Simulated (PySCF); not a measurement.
Species: `CCN([SiH2]C#N)C(C)=O`. The columns A, B, C and D hold Mulliken, IAO, Hirshfeld and ESP-fitted charges (e) of one PBE0/pcSseg-1 density (PySCF), in a shuffled order. Coordinates in Å (GFN2-xTB); the density's dipole moment is (4.15, -4.50, -1.87) D.

```tsv
atom	x	y	z	A	B	C	D
C1	1.882	-0.025	0.932	-0.284	-0.251	-0.424	-0.118
C2	1.278	-0.453	-0.403	-0.030	+0.040	-0.148	-0.011
N3	-0.066	0.042	-0.557	-0.780	-0.380	-0.434	-0.130
Si4	-0.591	1.638	-1.123	+0.855	+0.319	+0.889	+0.396
C5	-1.261	2.598	0.329	-0.183	+0.289	-0.153	-0.036
N6	-1.640	3.200	1.225	-0.211	-0.433	-0.201	-0.204
C7	-1.187	-0.587	-0.192	+0.421	+0.756	+0.435	+0.185
C8	-1.174	-1.985	0.349	-0.240	-0.642	-0.469	-0.113
O9	-2.221	0.061	-0.356	-0.480	-0.549	-0.496	-0.241
H10	1.896	1.060	1.000	+0.134	+0.086	+0.151	+0.046
H11	2.899	-0.399	1.020	+0.121	+0.084	+0.148	+0.049
H12	1.293	-0.410	1.762	+0.120	+0.076	+0.142	+0.042
H13	1.877	-0.046	-1.221	+0.132	+0.090	+0.150	+0.049
H14	1.281	-1.543	-0.489	+0.123	+0.048	+0.141	+0.047
H15	0.704	2.266	-1.433	-0.115	-0.085	-0.147	-0.083
H16	-1.455	1.581	-2.287	-0.041	-0.015	-0.097	-0.058
H17	-0.797	-2.673	-0.406	+0.148	+0.181	+0.166	+0.059
H18	-0.537	-2.049	1.228	+0.147	+0.201	+0.164	+0.058
H19	-2.189	-2.268	0.615	+0.160	+0.187	+0.182	+0.063
```

Which column most likely holds the ESP-fitted charges?

B. Σ q r misses the density's dipole by 0.05 D (B), 1.01 D (A), 1.12 D (C), 1.55 D (D). Charges fitted to the outside potential are the only set here that is tied to the molecule's multipoles.

And the Hirshfeld charges?

D. The mean sizes are 0.105 e (D), 0.248 e (B), 0.249 e (A), 0.270 e (C), and Hirshfeld charges are commonly the smallest of these schemes.

As computed, A = Mulliken, B = ESP-fitted, C = IAO, D = Hirshfeld. Hydrogens on carbon: Mulliken +0.12 to +0.16, ESP-fitted +0.05 to +0.20, IAO +0.14 to +0.18, Hirshfeld +0.04 to +0.06 e.

The Hirshfeld scheme divides the density at each point in proportion to the densities of the neutral, spherically averaged free atoms. The Mulliken scheme counts on each atom the diagonal of the density matrix times the overlap matrix over that atom's basis functions.

The structure is a single GFN2-xTB conformer in the gas phase; no vibrational or solvent corrections.

Conformer computed: `[CH3:1][CH2:2][N:3]([SiH2:4][C:5]#[N:6])[C:7]([CH3:8])=[O:9]`: C1–C2–N3–Si4 83°, C2–N3–Si4–C5 -108°, C2–N3–C7–C8 -5°.

The PBE0/pcSseg-1 NMR shielding run behind this (19 atoms in its input) took 93 s of wall time on one thread of Arm Neoverse N1, with a peak memory of 1 GiB. The host was shared with other jobs, which can slow a run.
